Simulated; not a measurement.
The numbers below are computed, except where a source is named.
Correlation energies from several functionals, in hartree. Species: Ra [Rn] 7s2; Gd3+ [Xe] 4f7. Code: a radial shooting solver on a logarithmic mesh with Libxc functionals. Model: non-relativistic Kohn-Sham, r2SCAN, spin-polarised, spherical densities, point nucleus; meta-GGA in the generalised Kohn-Sham scheme. Every spin shell is full or empty, so the densities are truly spherical. Functionals are evaluated on that one density, not self-consistently.

| functional | Ra | Gd3+ |
|---|---|---|
| PW92 | -9.1811 | -6.1722 |
| VWN5 | -9.2170 | -6.1986 |
| PZ | -9.1923 | -6.1648 |
| Wigner | -4.7324 | -3.2262 |
| PBEsol | -6.0712 | -3.9631 |
| AM05 | -8.6609 | -5.7854 |
| OP (B88) | -4.6591 | -3.1519 |
| TPSS | -5.4267 | -3.5223 |
| r2SCAN | -5.4825 | -3.5592 |

Of two timed runs behind this, the shorter took 0.35 s of wall time and the longer 0.43 s, on one thread (processor not recorded).
